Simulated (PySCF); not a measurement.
**Substituent effects on chemical shifts**

Parent skeleton `[CH3:1][CH2:2][SiH:3]1[CH:4]=[CH:5][C:6]1=[O:7]`; one hydrogen on atom 4 is replaced by X. Hydrogens on one atom are averaged.

[PySCF: NMR shieldings at PBE0/pcSseg-1/GIAO; GFN2-xTB structure; a single conformation; equivalent nuclei averaged; no solvent; relativity neglected]

Shifts are taken against calculated references (same method and geometry level): 13C (σref 186.93) and 29Si (σref 349.16) and 1H (σref 31.72) against TMS; 17O (σref 336.08) against H2O.

Question: Order these by the shift of C5, most shielded first.
A. X = CH2NH2
B. X = OC2H5
C. X = propynyl
D. X = NHCHO
E. X = NMe2
F. X = OSiH3

Answer: E (133.0 ppm), B (140.6 ppm), D (143.4 ppm), F (147.2 ppm), A (165.2 ppm), C (169.8 ppm).

Question: Order these by the shift of C4, most shielded first.
A. X = CH=NMe
B. X = SCH3
C. X = CH2NH2
D. X = NMe2
E. X = NHCHO
F. X = propynyl

Answer: E (181.5 ppm), F (186.1 ppm), D (188.9 ppm), A (200.8 ppm), B (202.5 ppm), C (213.3 ppm).

Question: Order these by the shift of H(C1), most shielded first.
A. X = NHCHO
B. X = propynyl
C. X = CH=NMe

Answer: A (1.04 ppm), B (1.30 ppm), C (1.43 ppm).

Unscaled 17O shifts of doubly bonded oxygen tend to come out too high, by tens of ppm or more. Experimental scales use liquid or dissolved standards, which lie at an offset from isolated H2O (liquid H2O: subtract about 36 ppm).

Run times: 9 timed runs behind this (PBE0/pcSseg-1 NMR shielding; inputs of 19 to 23 atoms) needed 59 to 77 s of wall time each (median 73 s), on one thread of Arm Neoverse V1. The hosts were shared with other jobs, which can slow a run.
